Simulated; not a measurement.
A relaxation, step by step

CH₅AlO₂S, closed shell, PBE0-D4/def2-TZVP. Settings:

```yaml
hamiltonian: {xc: pbe0, dispersion: d4}
relax: {f_tol: 0.005, max_steps: 200}
```

Start, a step off a saddle point along its unstable mode:

| atom | x (Å) | y (Å) | z (Å) |
| --- | --- | --- | --- |
| Al1 | -1.0304 | -0.4410 | 0.6292 |
| O2 | -0.1076 | 0.3295 | -0.6019 |
| C3 | 1.2562 | 0.4761 | -0.8746 |
| S4 | -1.9589 | 1.4128 | 1.0482 |
| H5 | -0.9816 | 1.3480 | 0.0724 |
| O6 | -0.8112 | -2.0704 | 0.9687 |
| H7 | 1.7620 | 1.0285 | -0.0720 |
| H8 | 1.3825 | 1.0357 | -1.8061 |
| H9 | 1.7295 | -0.5027 | -0.9829 |
| H10 | -1.2406 | -2.6164 | 1.6191 |

| step | energy less the last (meV) | largest force component (eV/Å) |
| --- | --- | --- |
| 1 | 1131.8 | 1.337 |
| 2 | 849.3 | 0.996 |
| 3 | 602.1 | 0.916 |
| 4 | 382.0 | 0.848 |
| 5 | 231.6 | 0.738 |
| 6 | 134.6 | 0.401 |
| 7 | 74.5 | 0.281 |
| 8 | 33.2 | 0.122 |
| 9 | 11.7 | 0.307 |
| 10 | 2.9 | 0.048 |
| 11 | 1.5 | 0.019 |
| 12 (rejected trial) | 3.2 | 0.207 |
| 13 (rejected trial) | 2.6 | 0.078 |
| 14 | 1.2 | 0.010 |
| 15 (rejected trial) | 1.6 | 0.174 |
| 16 | 0.6 | 0.022 |
| 17 | 0.5 | 0.076 |
| 18 | 0.3 | 0.037 |
| 19 | 0.2 | 0.003 |
| 20 | 0.1 | 0.007 |
| 21 (rejected trial) | 0.2 | 0.057 |
| 22 | 0.0 | 0.009 |
| 23 | 0.0 | 0.009 |
| 24 | 0.0 | 0.004 |

Step 2, positions (Å) and forces (eV/Å):

```
atom       x       y       z      Fx      Fy      Fz
 Al1  -1.027  -0.432   0.617   0.301   0.007  -0.290
  O2  -0.076   0.321  -0.611   0.571  -0.730  -0.162
  C3   1.291   0.456  -0.893  -0.051  -0.022  -0.040
  S4  -2.055   1.372   1.115  -0.005  -0.198  -0.021
  H5  -1.063   1.429   0.102  -0.780   0.996   0.489
  O6  -0.812  -2.058   0.973  -0.049   0.017   0.037
  H7   1.801   1.012  -0.095   0.022  -0.034  -0.021
  H8   1.414   1.015  -1.824   0.005  -0.036  -0.018
  H9   1.779  -0.517  -1.006   0.033  -0.033  -0.009
 H10  -1.252  -2.599   1.622  -0.048   0.032   0.035
```

Step 16, positions (Å) and forces (eV/Å):

```tsv
atom	x	y	z	Fx	Fy	Fz
Al1	-0.846	-0.206	0.534	0.002	-0.006	-0.006
O2	0.311	0.620	-0.352	-0.003	0.001	0.002
C3	1.540	0.289	-0.937	0.016	0.002	-0.007
S4	-2.613	0.879	1.185	0.000	0.002	0.001
H5	-2.182	2.011	0.602	0.001	-0.002	0.002
O6	-0.621	-1.841	0.891	-0.004	0.002	0.002
H7	2.355	0.807	-0.419	-0.014	-0.010	-0.013
H8	1.548	0.608	-1.985	-0.001	-0.010	0.022
H9	1.743	-0.787	-0.904	0.000	0.017	0.001
H10	-1.235	-2.380	1.385	0.003	0.004	-0.004
```

Step 22, positions (Å) and forces (eV/Å):

```
atom       x       y       z      Fx      Fy      Fz
 Al1  -0.850  -0.206   0.525  -0.004   0.000  -0.005
  O2   0.315   0.626  -0.345   0.004  -0.003   0.002
  C3   1.543   0.291  -0.928   0.001   0.000  -0.001
  S4  -2.607   0.882   1.198   0.003   0.000  -0.001
  H5  -2.161   2.021   0.641  -0.001   0.002   0.001
  O6  -0.638  -1.849   0.852   0.002   0.001   0.002
  H7   2.344   0.890  -0.483  -0.005  -0.005  -0.005
  H8   1.516   0.506  -2.002   0.002  -0.002   0.008
  H9   1.794  -0.768  -0.797  -0.001   0.009  -0.002
 H10  -1.255  -2.391   1.340   0.000  -0.002   0.000
```

Last step (24):

Al1  (-0.851, -0.207, 0.523)
O2  (0.315, 0.626, -0.344)
C3  (1.543, 0.291, -0.928)
S4  (-2.607, 0.882, 1.198)
H5  (-2.160, 2.023, 0.644)
O6  (-0.639, -1.850, 0.850)
H7  (2.343, 0.895, -0.488)
H8  (1.514, 0.498, -2.002)
H9  (1.797, -0.766, -0.790)
H10  (-1.256, -2.392, 1.336)
(Å)

Hardware: 4 CPU threads of an Intel Xeon, shared host. Wall time about 2.9 min.
